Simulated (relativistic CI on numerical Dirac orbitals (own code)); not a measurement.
Radial parameters of Ds98+

Computed by Dirac-Coulomb-Breit CI, KLI orbitals optimised for each configuration, model QED, unscaled Slater integrals (own radial code, finite nucleus).

Slater integrals F^k, G^k are unscaled and averaged over j, outside the closed core [Ne]; ζ comes from projecting the Hamiltonian with its Breit term on Σ l·s of the shell.

- 3s3p: G^1(3s,3p) = 1.1338e+06, ζ(3p) = 1.4839e+07 cm⁻¹; <r>(3s) = 0.1036, <r^2>(3s) = 0.01243, <r>(3p) = 0.1078, <r^2>(3p) = 0.01368 (bohr units).
- 3p²: F^2(3p,3p) = 866090, ζ(3p) = 1.4843e+07 cm⁻¹; <r>(3p) = 0.1078, <r^2>(3p) = 0.01369 (bohr units).
- 3s3d: G^2(3s,3d) = 796470, ζ(3d) = 1.6469e+06 cm⁻¹; <r>(3s) = 0.1036, <r^2>(3s) = 0.01243, <r>(3d) = 0.09922, <r^2>(3d) = 0.01136 (bohr units).

Averages of the first 10 configurations, taken without configuration mixing, which lowers the lowest level and can move excited configurations by several eV; other configurations of the list can lie among them:

```csv
Configuration,Parity,States,Average energy above the lowest level (eV)
3s²,even,1,5.1
3s3p,odd,12,2128.6
3p²,even,15,4292.6
3s3d,even,20,3691.4
3d²,even,45,7398.4
3p3d,odd,60,5838.0
3p4s,odd,12,11123.3
3s4s,even,4,8967.5
3d4s,even,20,12668.0
3s4p,odd,12,9842.3
```

The calculation behind this took 0.62 s on one thread (processor not recorded).
